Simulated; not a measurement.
A made-up structure of CH4BClSi, singlet:

```xyz
8
angstrom
Si 0.0722 1.1493 -0.1684
C 0.3527 -0.2469 -0.5746
B -0.2551 -0.9500 0.4656
Cl -0.0626 -2.4031 0.2029
H 0.5741 1.9900 -1.0416
H -0.7197 1.6232 1.1267
H 0.9338 -0.5963 -1.5269
H -0.8953 -0.5663 1.5163
```

It is relaxed with PBE-D4/def2-SVP and then PBE0-D4/def2-TZVP. Atoms count as bonded within 1.22 times the sum of their covalent radii (H–H: 0.88 Å). The end point is not checked to be a true minimum.

(1) Does its bonding change? (A judgement: the text doesn't fix the answer.)

Answers

(1) The calculation gives: Yes. Formed: none; broken: Si1–B3.

Where it ends: The first stage lowers the energy by 5.21 eV in 8 steps. It ends as CH₄BClSi ([SiH2][CH][BH][Cl]):
```
8
angstrom
Si 0.0998 1.4144 -0.2262
C 0.3236 -0.2572 -0.5262
B -0.2661 -1.1940 0.4937
Cl -0.1251 -2.9456 0.3321
H 0.5945 2.5062 -1.0968
H -0.6288 1.8938 0.9652
H 0.8589 -0.6109 -1.4017
H -0.8568 -0.8067 1.4599
```

Labels in which every atom is bracketed show which atoms are joined, not bond orders.

For scale, one of the runs: PBE0-D4/def2-TZVP relaxation, 160 basis functions, launched by `dft run in.yaml --threads 2 --pin off --events-out ev --progress --plain --max-ram 4352MiB`. The run took about 28 s on 2 CPU threads of an Intel Xeon Platinum 8259CL (shared host).
